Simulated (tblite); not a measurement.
C7H10N2Si.
Atom-mapped SMILES: `[CH2:1]=[CH:2][c:3]1[n:4][n:5][cH:6][c:7]([CH3:8])[c:9]1[SiH3:10]` (hydrogens: H11, H12 on C1; H13 on C2; H14 on C6; H15, H16, H17 on C8; H18, H19, H20 on Si10)

Computed with GFN2-xTB (tblite), gas phase: L-BFGS steps from a force-field or distance-geometry start until the largest atomic force falls under 0.01 eV/Å.

Step 4: E = -750.8867 eV
```
atom  x, y, z in Å  |  force x, y, z in eV/Å
C1      3.5060   -0.1432    0.4510   -0.155  -0.102   0.019
C2      2.3092    0.3705    0.1788   -0.079   0.136  -0.056
C3      1.0396   -0.3761    0.2138    0.121  -0.060   0.096
N4      1.1615   -1.6577    0.5621   -0.108  -0.028  -0.031
N5      0.1353   -2.4407    0.6406    0.035  -0.033   0.018
C6     -1.0786   -1.9899    0.3797    0.348  -0.021   0.040
C7     -1.3306   -0.6701    0.0137    0.143   0.252  -0.057
C8     -2.7482   -0.2656   -0.2570   -0.026   0.055   0.004
C9     -0.2258    0.1918   -0.0766   -0.153   0.123  -0.063
Si10   -0.4248    2.0236   -0.5658    0.037  -0.243   0.033
H11     3.6309   -1.1740    0.7290   -0.101  -0.089  -0.001
H12     4.4072    0.4493    0.4100   -0.129   0.032  -0.021
H13     2.2705    1.4219   -0.0885   -0.303  -0.082  -0.026
H14    -1.8790   -2.7099    0.4667    0.021  -0.064   0.022
H15    -3.0658    0.5266    0.4188    0.069   0.051  -0.005
H16    -2.8660    0.0902   -1.2785    0.067   0.055  -0.019
H17    -3.4284   -1.1054   -0.1207    0.115  -0.060   0.027
H18    -1.8289    2.3344   -0.8186   -0.002   0.042  -0.001
H19     0.3412    2.2740   -1.7803    0.067  -0.019  -0.122
H20     0.0694    2.8607    0.5187    0.032   0.056   0.143
```

Step 5: E = -750.8987 eV
```
atom  x, y, z in Å  |  force x, y, z in eV/Å
C1      3.4960   -0.1441    0.4505    0.026  -0.137   0.049
C2      2.3002    0.3667    0.1806   -0.081   0.175  -0.091
C3      1.0360   -0.3775    0.2136    0.083  -0.050   0.114
N4      1.1648   -1.6560    0.5632   -0.133  -0.066  -0.044
N5      0.1392   -2.4405    0.6393    0.071  -0.026   0.038
C6     -1.0701   -1.9840    0.3794    0.211  -0.103   0.041
C7     -1.3285   -0.6650    0.0140    0.129   0.175  -0.063
C8     -2.7449   -0.2652   -0.2576   -0.036   0.057   0.011
C9     -0.2280    0.1958   -0.0778   -0.020   0.046  -0.030
Si10   -0.4213    2.0223   -0.5656    0.029  -0.192   0.024
H11     3.6252   -1.1741    0.7276   -0.114  -0.110   0.007
H12     4.3987    0.4469    0.4095   -0.145   0.045  -0.026
H13     2.2529    1.4122   -0.0895   -0.259   0.082  -0.051
H14    -1.8681   -2.7058    0.4674   -0.027  -0.073   0.016
H15    -3.0608    0.5283    0.4153    0.036   0.068   0.044
H16    -2.8626    0.0951   -1.2769    0.058   0.022  -0.049
H17    -3.4196   -1.1083   -0.1181    0.082  -0.044   0.008
H18    -1.8219    2.3351   -0.8173   -0.067   0.054  -0.014
H19     0.3402    2.2710   -1.7803    0.099  -0.007  -0.159
H20     0.0674    2.8577    0.5196    0.058   0.084   0.174
```

Q: Estimate the geometry and energy of step 6. (The exact step hangs on the optimiser's Hessian estimate; all steps are aligned on step 5, rigid shifts and turns removed.)

A: E = -750.9085 eV, largest force 0.280 eV/Å
```
atom  x, y, z in Å  |  force x, y, z in eV/Å
C1      3.4869   -0.1465    0.4505    0.061  -0.099   0.040
C2      2.2916    0.3651    0.1811   -0.015   0.128  -0.076
C3      1.0331   -0.3788    0.2152    0.055  -0.046   0.097
N4      1.1669   -1.6552    0.5634   -0.054  -0.055  -0.036
N5      0.1440   -2.4416    0.6391    0.040  -0.031   0.039
C6     -1.0609   -1.9804    0.3797    0.026  -0.053   0.009
C7     -1.3247   -0.6582    0.0134    0.063  -0.075  -0.019
C8     -2.7421   -0.2640   -0.2580    0.002   0.057   0.011
C9     -0.2288    0.1996   -0.0791    0.106  -0.033   0.012
Si10   -0.4176    2.0184   -0.5651    0.035  -0.009  -0.002
H11     3.6178   -1.1766    0.7265   -0.126  -0.102   0.010
H12     4.3881    0.4454    0.4087   -0.117   0.054  -0.025
H13     2.2321    1.4059   -0.0916   -0.190   0.195  -0.064
H14    -1.8581   -2.7030    0.4682   -0.056  -0.065   0.009
H15    -3.0557    0.5312    0.4131    0.007   0.062   0.069
H16    -2.8585    0.0999   -1.2764    0.040  -0.011  -0.052
H17    -3.4101   -1.1117   -0.1156    0.055  -0.012  -0.009
H18    -1.8169    2.3367   -0.8163   -0.077   0.050  -0.017
H19     0.3411    2.2681   -1.7831    0.091  -0.010  -0.131
H20     0.0666    2.8564    0.5234    0.053   0.057   0.136
```

The energy changes by -0.0098 eV. The first-order estimate −F·Δx gives -0.0143 eV and the mean of the old and new forces, exact on a quadratic surface, -0.0098 eV. The step makes an angle of 58° with the force vector and moves no atom by more than 0.022 Å.

The cost below is that of the whole relaxation. Time: 0.26 s. Hardware: one thread, Arm Neoverse V2 (aarch64), shared host with 96 logical CPUs at a one-minute load of 39.
